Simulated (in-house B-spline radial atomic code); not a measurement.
**Binding energies in the rutherfordium ion Rf¹³⁺**

NIST's tabulated ground configuration is [Rn] 5f5; each binding energy is the energy of the ion with one electron taken from that subshell, relaxed, less that of the parent. Method: Dirac-Hartree-Fock, average of configuration, Fermi nucleus of rms radius 5.95324 fm. Calculated with an all-electron radial atomic-structure program (B-spline basis). Energies include first-order Breit, QED and recoil terms.

| subshell | X-ray name | binding energy (eV) | -ε (eV) | relaxation (eV) |
| --- | --- | --- | --- | --- |
| 1s | K | 157083 | 158340.5 | 112.4 |
| 2s | L1 | 31266.2 | 31501.9 | 64.4 |
| 2p1/2 | L2 | 30260.9 | 30507.9 | 71.4 |
| 2p3/2 | L3 | 23161.1 | 23311.7 | 62.1 |
| 3s | M1 | 8485.9 | 8558.0 | 34.6 |
| 3p1/2 | M2 | 8024.7 | 8098.9 | 36.6 |
| 3p3/2 | M3 | 6324.6 | 6374.5 | 31.6 |
| 3d3/2 | M4 | 5621.5 | 5670.8 | 35.8 |
| 3d5/2 | M5 | 5309.1 | 5352.7 | 34.3 |
| 4p3/2 | N3 | 1868.1 | 1884.6 | 12.5 |
| 4d3/2 | N4 | 1530.8 | 1546.3 | 13.0 |
| 4d5/2 | N5 | 1448.6 | 1462.3 | 12.4 |
| 5s | O1 | 825.6 | 832.9 | 4.7 |
| 5p1/2 | O2 | 730.7 | 737.5 | 4.5 |
| 5p3/2 | O3 | 600.7 | 605.1 | 3.5 |
| 5d3/2 | O4 | 456.9 | 460.4 | 3.2 |
| 5d5/2 | O5 | 436.7 | 439.7 | 2.9 |
| 6s | P1 | 316.1 | 317.5 | 0.7 |
| 6p1/2 | P2 | 276.9 | 278.3 | 0.7 |
| 5f | - | 272.7 | 274.6 | 2.1 |
| 6p3/2 | P3 | 241 | 241.7 | 0.5 |

Relaxation = -ε minus the binding energy without Breit, QED and recoil terms.

Emission lines follow as differences of binding energies, with λ = 12398.42 eV·Å / E:

| line | holes | energy (eV) | wavelength (Å) |
| --- | --- | --- | --- |
| K-L3 | 1s → 2p3/2 | 133922.1 | 0.092579 |
| K-L2 | 1s → 2p1/2 | 126822.3 | 0.097762 |
| K-M3 | 1s → 3p3/2 | 150758.6 | 0.08224 |
| L3-M5 | 2p3/2 → 3d5/2 | 17852.0 | 0.69451 |
| L2-M4 | 2p1/2 → 3d3/2 | 24639.4 | 0.50319 |
| L1-M3 | 2s → 3p3/2 | 24941.6 | 0.4971 |
| L3-M1 | 2p3/2 → 3s | 14675.2 | 0.84486 |
| L2-N4 | 2p1/2 → 4d3/2 | 28730.1 | 0.43155 |

(1) What screening constant σ does Moseley's law, E = (3/4)·13.6057 eV·(Z - σ)², need for K-L3?

Moseley's non-relativistic formula needs a falling, then negative, screening constant for heavy elements, because relativity binds the 1s electron more strongly than the formula allows.

(2) What does it cost to remove both a 5p3/2 and a 5f electron?

(3) What does it cost to remove two 1s electrons?

## Answers

(1) σ = -10.56.

(2) 902.32 eV, which is 28.84 eV more than the two single binding energies together.

(3) 316780 eV, which is 2618 eV more than the two single binding energies together.

Time and hardware: 31 timed runs behind this took 1.4 to 3 s of wall time each (median 2.3 s), on one thread (processor not recorded).
